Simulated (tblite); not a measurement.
C26H16F5IO4S (photoacid generator ion pair), SMILES C=Cc1ccc([I+]c2ccc(Oc3ccccc3)cc2)cc1.O=S(=O)([O-])c1c(F)c(F)c(F)c(F)c1F at step 0 of a GFN2-xTB optimisation (tblite, gas phase), coordinates in Å:

```
  1 C     7.807   -0.079    3.953
  2 C     7.290    0.554    2.887
  3 C     5.854    0.574    2.552
  4 C     4.838    0.261    3.476
  5 C     3.491    0.303    3.112
  6 C     3.133    0.667    1.805
  7 I     1.103    0.782    1.260
  8 C    -0.927    0.895    0.720
  9 C    -1.450    2.082    0.207
 10 C    -2.797    2.150   -0.180
 11 C    -3.627    1.028   -0.062
 12 O    -4.963    1.130   -0.475
 13 C    -6.039    0.408    0.065
 14 C    -7.124    0.112   -0.770
 15 C    -8.227   -0.589   -0.266
 16 C    -8.246   -0.999    1.077
 17 C    -7.170   -0.690    1.911
 18 C    -6.072    0.011    1.410
 19 C    -3.086   -0.175    0.427
 20 C    -1.741   -0.241    0.816
 21 C     4.124    1.014    0.886
 22 C     5.474    0.966    1.253
 23 O     3.131   -1.496   -0.796
 24 S     1.705   -1.202   -0.960
 25 O     0.812   -2.287   -0.602
 26 O     1.265    0.119   -0.508
 27 C     1.566   -1.044   -2.719
 28 C     0.730   -1.866   -3.467
 29 F    -0.026   -2.831   -2.933
 30 C     0.664   -1.696   -4.845
 31 F    -0.136   -2.482   -5.583
 32 C     1.417   -0.716   -5.476
 33 F     1.345   -0.562   -6.808
 34 C     2.252    0.098   -4.722
 35 F     2.981    1.046   -5.339
 36 C     2.327   -0.059   -3.350
 37 F     3.143    0.753   -2.668
 38 H     7.192   -0.635    4.644
 39 H     8.871   -0.061    4.126
 40 H     7.982    1.048    2.225
 41 H     5.075   -0.010    4.507
 42 H     2.731    0.057    3.837
 43 H    -0.817    2.959    0.108
 44 H    -3.190    3.078   -0.576
 45 H    -7.123    0.427   -1.802
 46 H    -9.062   -0.825   -0.917
 47 H    -9.093   -1.545    1.458
 48 H    -7.192   -0.992    2.951
 49 H    -5.259    0.270    2.082
 50 H    -3.692   -1.069    0.484
 51 H    -1.336   -1.181    1.185
 52 H     3.860    1.312   -0.119
 53 H     6.227    1.229    0.520
```

Spin-orbit coupling is left out, which matters for the heavier atoms here.

Question: What are the forces on the atoms (eV/Å)?

Answer: 
```
  1 C    -0.31    0.36   -0.66
  2 C    -0.24   -0.70    0.90
  3 C     0.00    0.27   -0.25
  4 C    -0.24    0.13   -0.19
  5 C     0.51    0.11   -0.53
  6 C     2.19   -0.61   -0.66
  7 I    -0.90    1.50    4.27
  8 C    -1.51   -0.43   -1.19
  9 C    -0.85   -0.28   -0.23
 10 C     0.40   -0.13    0.20
 11 C    -0.81   -0.50    0.25
 12 O     0.37   -0.09    0.25
 13 C     0.65   -0.13    0.21
 14 C    -0.21   -0.24    0.49
 15 C     0.61    0.13    0.60
 16 C     0.51    0.41   -0.57
 17 C    -0.10    0.16   -0.60
 18 C    -0.29   -0.03   -0.11
 19 C     0.58    0.29    0.07
 20 C    -0.67    0.42   -0.33
 21 C     0.66   -0.24    0.55
 22 C    -0.60   -0.07    0.30
 23 O    -1.77    0.86    0.29
 24 S     2.00   -4.21    0.24
 25 O     0.63    1.49    0.31
 26 O     0.17    0.84   -1.66
 27 C    -0.28    0.54   -0.80
 28 C     0.02   -0.04    0.21
 29 F     0.36    0.50   -0.14
 30 C    -0.37   -0.37   -0.56
 31 F     0.20    0.20    0.20
 32 C    -0.04    0.01   -0.56
 33 F     0.03   -0.05    0.53
 34 C     0.41    0.57   -0.61
 35 F    -0.22   -0.29    0.21
 36 C    -0.17   -0.34    0.19
 37 F    -0.35   -0.30    0.12
 38 H     0.16    0.08   -0.04
 39 H    -0.12   -0.07    0.09
 40 H    -0.20    0.13   -0.22
 41 H     0.02    0.11   -0.45
 42 H    -0.12    0.02   -0.11
 43 H    -0.14   -0.24    0.06
 44 H    -0.06   -0.14    0.05
 45 H     0.13    0.03    0.02
 46 H     0.19    0.08    0.12
 47 H    -0.03   -0.03    0.03
 48 H     0.06    0.07   -0.15
 49 H    -0.06   -0.05   -0.21
 50 H    -0.06    0.12    0.01
 51 H    -0.06    0.29   -0.16
 52 H    -0.01   -0.09    0.07
 53 H    -0.05   -0.03    0.14
```

Time and hardware: the GFN2-xTB geometry optimisation behind this (53 atoms in its input) took 38 s of wall time on 4 threads of Arm Neoverse N1, with a peak memory of 0.19 GiB. The host was shared with other jobs.
